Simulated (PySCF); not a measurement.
Radial density of Ds⁷⁴⁺ (darmstadtium, charge +74)

UHF, [Kr], closed-shell 1S. Computed with PySCF 2.14 in an even-tempered Gaussian basis (17 s from 14 bohr⁻², ratio 2.5; 11 p from 19 bohr⁻², ratio 2.5; 7 d from 33 bohr⁻², ratio 2.5; 4 f from 89 bohr⁻², ratio 2.7; 4 g from 130 bohr⁻², ratio 2.7), with no relativity, point nucleus.

```json
{"r (bohr)": "0.000224", "4πr²ρ (e/bohr)": "0.5829"}
{"r (bohr)": "0.000378", "4πr²ρ (e/bohr)": "1.595"}
{"r (bohr)": "0.000635", "4πr²ρ (e/bohr)": "4.263"}
{"r (bohr)": "0.00107", "4πr²ρ (e/bohr)": "10.97"}
{"r (bohr)": "0.00180", "4πr²ρ (e/bohr)": "26.44"}
{"r (bohr)": "0.00302", "4πr²ρ (e/bohr)": "57.18"}
{"r (bohr)": "0.00508", "4πr²ρ (e/bohr)": "103.3"}
{"r (bohr)": "0.00855", "4πr²ρ (e/bohr)": "140.8"}
{"r (bohr)": "0.0144", "4πr²ρ (e/bohr)": "138.3"}
{"r (bohr)": "0.0242", "4πr²ρ (e/bohr)": "153.6"}
{"r (bohr)": "0.0407", "4πr²ρ (e/bohr)": "205.1"}
{"r (bohr)": "0.0684", "4πr²ρ (e/bohr)": "165.5"}
{"r (bohr)": "0.115", "4πr²ρ (e/bohr)": "182.6"}
{"r (bohr)": "0.194", "4πr²ρ (e/bohr)": "58.53"}
{"r (bohr)": "0.326", "4πr²ρ (e/bohr)": "30.06"}
{"r (bohr)": "0.548", "4πr²ρ (e/bohr)": "0.2351"}
```

A non-relativistic calculation at this Z misses sizeable relativistic shifts. Spin-orbit coupling, which splits the p, d and f shells strongly at this Z, is absent.
